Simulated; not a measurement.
Polarisability of the mendelevium ion Md3+, [Rn] 5f12, at imaginary frequency. Method: scalar-relativistic Kohn-Sham, LB94 model potential, spin-polarised, spherical densities, finite nucleus; open shells are filled with parallel spins first (spin-orbit coupling, left out, can overturn this in heavy ions); Fermi nuclear charge, rms radius 5.89 fm (estimated from 0.836 A^(1/3) + 0.57 fm); computed with a radial shooting solver on a logarithmic mesh with Libxc functionals. Response by self-consistent Sternheimer equations with the Hartree and adiabatic LDA kernel, the relativistic mass of each level held fixed and spin-orbit coupling left out.

| w (hartree) | alpha1(iw) (bohr^3) |
|---|---|
| 0.00266 | 6.380 |
| 0.0143 | 6.378 |
| 0.0360 | 6.372 |
| 0.0697 | 6.350 |
| 0.118 | 6.295 |
| 0.186 | 6.180 |
| 0.280 | 5.964 |
| 0.413 | 5.603 |
| 0.605 | 5.057 |
| 0.892 | 4.294 |
| 1.35 | 3.318 |
| 2.12 | 2.233 |
| 3.59 | 1.236 |
| 6.94 | 0.5019 |
| 17.5 | 0.1154 |

Static values: alpha1 = 6.380 bohr^3 (0.9454 angstrom^3; uncoupled 13.96). C6 = 44.49, triple-dipole C9 = 193.8 atomic units. One-pole (London) frequency 4 C6 / (3 alpha1^2) = 1.458 hartree, against 1.614 for minus the highest occupied eigenvalue.

Run time: the run behind this needed 3.3 s on one thread (processor not recorded).
